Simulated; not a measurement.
Results of a calculation; reference values are marked as such.
Question: All-electron atom: Fl I in [Rn] 5f14 6d10 7s2 7p1 6f1 (a chosen configuration; the ground configuration is not known). Level of theory: scalar-relativistic Kohn-Sham, B86b exchange with PBE correlation, spin-unpolarised, spherical densities, finite nucleus; Fermi nuclear charge, rms radius 6.1 fm (estimated from 0.836 A^(1/3) + 0.57 fm) (a radial shooting solver on a logarithmic mesh with Libxc functionals). Some entries of the table are withheld. Estimate them.

| orbital | occ. | eigenvalue (hartree) | <1/r> (bohr^-1) |
|---|---|---|---|
| 1s | 2 | -7417.766 | 196.3 |
| 2s | 2 | -1524.015 | 46.33 |
| 2p | 6 | -1129.645 | (1) |
| 3s | 2 | -410.4746 | 16.41 |
| 3p | 6 | -305.5527 | 12.60 |
| 3d | 10 | -244.2351 | 11.29 |
| 4s | 2 | -118.5051 | 7.157 |
| 4p | 6 | (2) | 5.742 |
| 4d | 10 | (3) | 5.123 |
| 4f | 14 | -39.97566 | (4) |
| 5s | 2 | -31.47673 | 3.396 |
| 5p | 6 | -20.14509 | 2.750 |
| 5d | 10 | -11.59929 | 2.352 |
| 6s | 2 | (5) | 1.561 |
| 5f | 14 | -3.82143 | 1.925 |
| 6p | 6 | -3.05190 | 1.195 |
| 6d | 10 | -0.83212 | 0.8415 |
| 7s | 2 | -0.76172 | 0.6002 |
| 7p | 1 | -0.27487 | 0.3873 |
| 7d | 0 | -0.04738 | 0.1557 |
| 6f | 1 | -0.01605 | (6) |

Answer: 
(1) 2p <1/r> (bohr^-1): 32.17
(2) 4p eigenvalue (hartree): -84.58995
(3) 4d eigenvalue (hartree): -61.28106
(4) 4f <1/r> (bohr^-1): 4.755
(5) 6s eigenvalue (hartree): -6.16982
(6) 6f <1/r> (bohr^-1): 0.06474

Run time: the calculation behind this took 0.32 s of wall time on one thread (processor not recorded).
